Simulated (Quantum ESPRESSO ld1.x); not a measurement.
Pa3+, configuration [Rn] 5f2. Method: scalar-relativistic Kohn-Sham, LDA (Slater exchange, Perdew-Zunger correlation), spin-polarised, spherical densities, point nucleus; open shells are filled with parallel spins first; computed with ld1.x of Quantum ESPRESSO 7.5.

Unscreened Slater integrals over Kohn-Sham orbitals (cm^-1). They are taken over the spin-up orbitals.

| integral | value |
|---|---|
| F0(5f,5f) | 135260 |
| F2(5f,5f) | 66607 |
| F4(5f,5f) | 43041 |
| F6(5f,5f) | 31409 |
| F0(5f,6p) | 117630 |
| F2(5f,6p) | 55558 |
| G2(5f,6p) | 41160 |
| G4(5f,6p) | 29785 |
| F0(5f,6s) | 132470 |
| G3(5f,6s) | 45427 |
| F0(5f,5d) | 162950 |
| F2(5f,5d) | 73746 |
| F4(5f,5d) | 46401 |
| G1(5f,5d) | 84588 |
| G3(5f,5d) | 51919 |
| G5(5f,5d) | 36905 |
| F0(6p,6p) | 108480 |
| F2(6p,6p) | 59554 |
| F0(6p,6s) | 117870 |
| G1(6p,6s) | 73953 |
| F0(6p,5d) | 131900 |
| F2(6p,5d) | 44540 |
| G1(6p,5d) | 13595 |
| G3(6p,5d) | 12893 |
| F0(6s,6s) | 131610 |
| F0(6s,5d) | 154640 |
| G2(6s,5d) | 27585 |
| F0(5d,5d) | 217390 |
| F2(5d,5d) | 115210 |
| F4(5d,5d) | 78364 |

Derived for the open shells (J is the average intra-shell exchange parameter used in DFT+U). 5f: F4/F2 = 0.646, F6/F2 = 0.472, J = (286 F2 + 195 F4 + 250 F6)/6435 = 5485 cm^-1.

The run behind this took 1.3 s on one thread (processor not recorded).
